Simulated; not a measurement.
Reactions of ClH₃SSi, SMILES `S[SiH2]Cl`.

Computed with an electronic-structure code on PBE0-D4/def2-TZVP structures; ΔE is electronic, products minus reactants. CCSD(T)/CBS is the MP2 limit (def2-TZVPP, def2-QZVPP) plus CCSD(T) − MP2 in def2-TZVPP, frozen cores. This one scheme is used for every species, atoms too. DFT in def2-TZVPP. Open shells (•) are unrestricted, without spin–orbit coupling. Spin–orbit coupling would lower the free atoms: a little for Cl. def2 core potentials past Kr. Bonds to In are less sure, by a few kJ/mol each and by 10 to 20 or more in all where they break to atoms, as the def2 sets lack core-valence functions. Each species was taken in one conformer, which may not be the lowest. Close contacts that the SMILES don't draw, and that count in the energies: S···B 2.13 Å in `CB[SiH](O)S`.

```json
{"reaction": "`S[SiH2]Cl` + CH₃NH₂ → `CN[SiH2]Cl` + H₂S", "CCSD(T)/CBS(def2) (kJ/mol)": "?"}
{"reaction": "`S[SiH2]Cl` + `SCOBCl` → `SCO[SiH2]S` + `ClBCl`", "CCSD(T)/CBS(def2) (kJ/mol)": "?"}
{"reaction": "`S[SiH2]Cl` + `[NH2][In]([F])[SH]` → `N[SiH](S)Cl` + `[F][InH][SH]`", "CCSD(T)/CBS(def2) (kJ/mol)": "-61"}
{"reaction": "`S[SiH2]Cl` + `NCF` → `FCN[SiH2]Cl` + H₂S", "CCSD(T)/CBS(def2) (kJ/mol)": "7"}
{"reaction": "`S[SiH2]Cl` + `CB[SiH](O)S` → `CB[SiH2]Cl` + `O[SiH](S)S`", "CCSD(T)/CBS(def2) (kJ/mol)": "-13"}
{"reaction": "`S[SiH2]Cl` + `CC(=S)CF` → `FCC(=S)[SiH2]S` + `CCl`", "CCSD(T)/CBS(def2) (kJ/mol)": "144"}
{"reaction": "`S[SiH2]Cl` + Cl• → `S[SiH]Cl`• + HCl", "CCSD(T)/CBS(def2) (kJ/mol)": "-46"}
{"reaction": "`S[SiH2]Cl` + `FCO[SiH2][SiH3]` → `[SiH3][SiH2]O[SiH2]S` + `FCCl`", "CCSD(T)/CBS(def2) (kJ/mol)": "-14"}
{"reaction": "`S[SiH2]Cl` + `[SiH3]N[SiH3]` → `[SiH3]N[SiH2][SiH2]Cl` + H₂S", "CCSD(T)/CBS(def2) (kJ/mol)": "64"}
{"reaction": "`S[SiH2]Cl` + `O[SiH2][SiH2]P` → `O[SiH2][SiH2][SiH2]Cl` + `PS`", "CCSD(T)/CBS(def2) (kJ/mol)": "?"}
```

Q: Fill in the missing values. (Best estimate.)

A: the program gave: `S[SiH2]Cl` + CH₃NH₂ → `CN[SiH2]Cl` + H₂S: -7.5 kJ/mol; `S[SiH2]Cl` + `SCOBCl` → `SCO[SiH2]S` + `ClBCl`: +49.3 kJ/mol; `S[SiH2]Cl` + `O[SiH2][SiH2]P` → `O[SiH2][SiH2][SiH2]Cl` + `PS`: +77.8 kJ/mol.

Largest T1 diagnostic: 0.016, for `[F][InH][SH]`.

Wall-clock times of runs on species here (2 to 13 atoms): PBE0-D4/def2-TZVPP single point (28 runs), 0.2 to 10 s each on 2 to 4 threads; MP2/def2-QZVPP single point (19 runs), 4.9 to 62 s each on 2 to 4 threads; PBE0-D4/def2-TZVP relaxation (27 runs), 0.6 s to 2.9 min each on 2 to 4 threads; CCSD(T)/def2-TZVPP single point (28 runs), 0.25 s to 16 min each on 2 to 4 threads, plus one NVIDIA H100 GPU for 3 of the runs. They ran on various AMD EPYC, Arm Neoverse and Intel Xeon processors (where recorded). Some hosts and some GPUs were shared, and the program was a development build.
